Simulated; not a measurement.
Reactions of C2H8GaNSi (`[CH3][GaH][N]=C[SiH3]`).

Gas-phase electronic energies from the program, PBE0-D4/def2-TZVP geometries. CBS: MP2 limit from def2 TZ/QZ plus the TZ coupled-cluster correction, frozen cores. This one scheme is used for every species. Double bonds are as drawn, so ΔE can hold a change between cis and trans. Functionals use def2-TZVPP. For As, Ga outer-core shells are correlated without core-valence functions, which leaves a few kJ/mol of doubt a bond. Scalar relativity is left out up to krypton. One conformer a species, not always the lowest.

```csv
reaction,ωB97X-V (eV),PBE0-D4 (eV),B2PLYP (eV),CCSD(T)/CBS(def2) (eV)
`[CH3][GaH]/[N]=C\[SiH3]` + `[NH2][Al]([NH2])[F]` → `[NH2][Al]([F])[NH][SiH3]` + `C=[N][GaH][CH3]`,-0.70,-0.64,-0.70,-0.68
`[CH3][GaH]/[N]=C\[SiH3]` + HCl → `[CH3][GaH][Cl]` + `N=C[SiH3]`,-1.11,-1.06,-1.06,-1.04
`[CH3][GaH]/[N]=C\[SiH3]` + `OB[SiH3]` → `[SiH3]BO[SiH3]` + `C=[N][GaH][CH3]`,-0.94,-0.83,-0.97,-0.94
`[CH3][GaH]/[N]=C\[SiH3]` + H₂ → `[CH3][GaH2]` + `N=C[SiH3]`,0.12,0.17,0.18,0.22
`[CH3][GaH]/[N]=C\[SiH3]` + `N[AsH2]` → `[SiH3]N[AsH2]` + `C=[N][GaH][CH3]`,-0.67,-0.61,-0.68,-0.67
`[CH3][GaH]/[N]=C\[SiH3]` + `OB1N[SiH2]1` → `[SiH3]OB1N[SiH2]1` + `C=[N][GaH][CH3]`,-1.10,-1.00,-1.13,-1.10
`[CH3][GaH]/[N]=C\[SiH3]` + `[F][GaH][Cl]` → `[F][Ga]([SiH3])[Cl]` + `C=[N][GaH][CH3]`,-0.41,-0.46,-0.42,-0.41
`[CH3][GaH]/[N]=C\[SiH3]` + CH₃NH₂ → `C[NH][GaH][CH3]` + `N=C[SiH3]`,-0.23,-0.17,-0.19,-0.24
`[CH3][GaH]/[N]=C\[SiH3]` + `COC=O` → `C[O][GaH][CH3]` + `O=C/N=C\[SiH3]`,0.07,0.12,0.10,0.08
`[CH3][GaH]/[N]=C\[SiH3]` + `CC(O)O` → `OC(O)C[SiH3]` + `C=[N][GaH][CH3]`,-0.05,-0.02,0.01,-0.02
```

Largest T1 diagnostic: 0.017, for `O=C/N=C\[SiH3]`.

Wall times of runs on species here (2 to 13 atoms): PBE0-D4/def2-TZVPP single point (24 runs), 0.05 to 5.5 s each on 2 to 4 threads, plus one NVIDIA H100 GPU for one of the runs; PBE0-D4/def2-TZVP vibrational analysis (20 runs), 0.15 s to 3.5 min each on 2 to 4 threads. They ran on various AMD EPYC, Arm Neoverse and Intel Xeon processors (where recorded). Some hosts and some GPUs were shared with other jobs. The program was a development build.
